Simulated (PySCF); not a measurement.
Job file and geometry (Å, from GFN2-xTB) of an NMR shielding run on SMILES CC(=S)C[Se][GeH2][SH], C$_{3}$H$_{8}$GeS$_{2}$Se, GIAO PBE0/pcSseg-1 NMR shielding, non-relativistic, gas phase in PySCF 2.14.0, density-fitted response routines; density fitting, a coarse starting grid and PySCF grid level 2 are the driver's defaults:

```
$ OMP_NUM_THREADS=1 python probes_run.py task.json out

{"job": {"kind": "nmr", "xc": "PBE0", "basis": "pcSseg-1"}, "charge": 0, "multiplicity": 1}
C     -1.549849     0.720669    -0.424844
C     -0.950199     0.669593     0.936594
S     -0.589473     2.024584     1.763296
C     -0.710632    -0.671560     1.517384
Se     1.245961    -1.130740     1.601915
Ge     1.838536    -0.968298    -0.666462
S      1.995657     1.105777    -1.444935
H     -2.574577     0.346709    -0.385221
H     -0.997194     0.080423    -1.117243
H     -1.559597     1.739272    -0.803681
H     -1.200916    -1.468562     0.956801
H     -1.000775    -0.708808     2.568771
H      3.167753    -1.684586    -0.807014
H      0.844958    -1.716873    -1.549872
H      2.035933     1.670390    -0.246576
```

Q: Write the output of this run.

A: 
```
coarse grid: 62696 points
cycle   1  E = -5392.5008443253  dE = -9.939e-01  |g| = 1.147e+00  |ddm| = 3.917e+00
cycle   2  E = -5392.3884864877  dE =  1.124e-01  |g| = 1.202e+00  |ddm| = 1.603e+00
cycle   3  E = -5392.5699314386  dE = -1.814e-01  |g| = 3.658e-01  |ddm| = 1.371e+00
cycle   4  E = -5392.6012135277  dE = -3.128e-02  |g| = 1.450e-01  |ddm| = 5.341e-01
cycle   5  E = -5392.6062201079  dE = -5.007e-03  |g| = 2.466e-02  |ddm| = 1.733e-01
cycle   6  E = -5392.6063643294  dE = -1.442e-04  |g| = 5.845e-03  |ddm| = 3.245e-02
cycle   7  E = -5392.6063729747  dE = -8.645e-06  |g| = 1.966e-03  |ddm| = 7.450e-03
final grid: 126208 points
cycle   8  E = -5392.6064045619  dE =  7.062e-07  |g| = 2.565e-03  |ddm| = 5.006e-03
cycle   9  E = -5392.6064025342  dE =  2.028e-06  |g| = 3.762e-03  |ddm| = 6.225e-03
cycle  10  E = -5392.6064061948  dE = -3.661e-06  |g| = 5.501e-04  |ddm| = 3.991e-03
cycle  11  E = -5392.6064062757  dE = -8.094e-08  |g| = 8.918e-05  |ddm| = 6.816e-04
cycle  12  E = -5392.6064062777  dE = -1.924e-09  |g| = 1.716e-05  |ddm| = 1.011e-04
cycle  13  E = -5392.6064062777  dE = -6.730e-11  |g| = 3.123e-06  |ddm| = 1.862e-05
converged SCF energy = -5392.6064062777

GIAO shielding tensors (ppm)
atom      isotropic    diamagn.    paramagn.     s11        s22        s33       span
  0 C      137.445     248.846    -111.402    112.700    123.506    176.128     63.429
  1 C      -91.758     259.443    -351.201   -271.982   -148.192    144.900    416.882
  2 S     -565.950    1057.180   -1623.130  -1876.316   -426.418    604.885   2481.201
  3 C      140.847     248.433    -107.585    123.327    138.827    160.387     37.060
  4 Se    1430.219    2998.975   -1568.756    680.310   1631.880   1978.467   1298.157
  5 Ge    1370.249    2755.892   -1385.643   1207.505   1389.990   1513.253    305.748
  6 S      720.184    1057.293    -337.109    580.375    727.456    852.721    272.346
  7 H       28.649      28.658      -0.010     25.330     26.922     33.693      8.363
  8 H       28.193      31.194      -3.001     25.057     28.577     30.945      5.887
  9 H       28.238      30.085      -1.848     26.137     26.686     31.890      5.753
 10 H       27.519      30.808      -3.289     23.449     25.552     33.555     10.106
 11 H       27.963      30.081      -2.117     23.898     24.687     35.306     11.408
 12 H       26.039      27.463      -1.424     18.017     21.134     38.966     20.948
 13 H       25.851      28.674      -2.823     19.740     20.906     36.907     17.167
 14 H       31.176      30.343       0.834     22.850     29.404     41.275     18.426
```

Relativistic effects, spin–orbit coupling among them, are left out; they matter for Ge, Se and for the light atoms bonded to it.

Size and cost of the density-fitted run: 221 basis functions, 99 s wall time on 1 thread of an Arm Neoverse N1, shared host; peak memory 0.98 GiB.
